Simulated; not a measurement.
Reaction (hydrogenolysis of a Ga–Si bond): `C[C](=O)[GaH][SiH3]` + H₂ → `C[C](=O)[GaH2]` + SiH₄

Program: an electronic-structure code. Geometries: PBE0-D4/def2-TZVP. ΔE: electronic, gas phase. CBS: MP2 limit from def2 TZ/QZ plus the TZ coupled-cluster correction, frozen cores. This one scheme is used for every species. DFT in def2-TZVPP. HSE06 is defined as in plane-wave codes. For Ga outer-core shells are correlated without core-valence functions, which leaves a few kJ/mol of doubt a bond. Scalar relativity is left out up to krypton. One conformer a species, not always the lowest.

`C[C](=O)[GaH][SiH3]`:

Cartesian coordinates in Å:
```
C 0.461 2.309 0.487
C 0.437 1.115 -0.403
O 0.116 1.178 -1.579
Ga 0.811 -0.840 -0.280
Si -1.068 -2.315 0.007
H 0.162 3.212 -0.050
H -0.206 2.135 1.337
H 1.468 2.428 0.900
H 2.253 -1.286 -0.709
H -2.356 -1.570 -0.017
H -1.120 -3.382 -1.028
H -0.957 -2.984 1.336
```

H₂:

Cartesian coordinates in Å:
```
H 0.135 0.031 0.347
H -0.135 -0.031 -0.347
```

`C[C](=O)[GaH2]`:

Z-matrix (Å, degrees):
```
C
C 1 1.492
H 1 1.094 2 109.2
H 1 1.092 2 111.2 3 121.9
H 1 1.094 2 109.2 3 -116.2
O 2 1.219 1 122.4 3 -122.0
Ga 2 1.995 1 136.1 3 58.0
H 7 1.565 2 117.7 1 -97.1
H 7 1.565 2 117.7 1 96.7
```

SiH₄:

```xyz
5

Si    0.000    0.000    0.000
H    -0.952    0.200    1.121
H     0.819   -1.211    0.257
H     0.888    1.184   -0.112
H    -0.756   -0.174   -1.266
```

(1) Is it downhill or uphill in electronic energy at CCSD(T)/CBS, and by how much? (Best estimate.)

(2) What do these levels give: BLYP-D4, HSE06, CAM-B3LYP, CCSD/def2-TZVPP, SCS-MP2/def2-QZVPP, HF/CBS(def2)? (Best estimate.)

Largest T1 diagnostic among the species: 0.017.

Answers

(1) The program gave: Uphill: ΔE = +1.0 kcal/mol.

(2) Computed: BLYP-D4 1.7, HSE06 0.9, CAM-B3LYP -2.8, CCSD/def2-TZVPP -1.3, SCS-MP2/def2-QZVPP -1.1, HF/CBS(def2) -7.5 kcal/mol.

From BLYP to BHLYP (50 % exact exchange), in def2-TZVPP and without D4, ΔE moves by −2.8 kcal/mol. In def2-TZVPP, CCSD(T) changes the Hartree–Fock value by +7.3 kcal/mol (the triples alone add +1.3 kcal/mol) and MP2 changes it by +7.5 kcal/mol.

Wall-clock times of runs on species here (2 to 12 atoms): BLYP-D4/def2-TZVPP single point (4 runs), 0.1 to 2.5 s each on 2 to 4 threads; PBE0-D4/def2-TZVPP single point (4 runs), 0.05 to 4.4 s each on 2 to 4 threads; CCSD(T)/def2-QZVPP single point (2 runs), 0.15 to 12 s each on 2 threads; PBE0-D4/def2-TZVP relaxation (4 runs), 0.15 s to 2.1 min each on 2 to 4 threads; CCSD(T)/def2-TZVPP single point (4 runs), 0.1 s to 6.4 min each on 2 to 4 threads; PBE0-D4/def2-TZVP vibrational analysis (4 runs), 0.15 s to 4 min each on 2 to 4 threads. The processor was Arm Neoverse V2 (where recorded). Some hosts were shared, so the times are rough. The program was a development build.
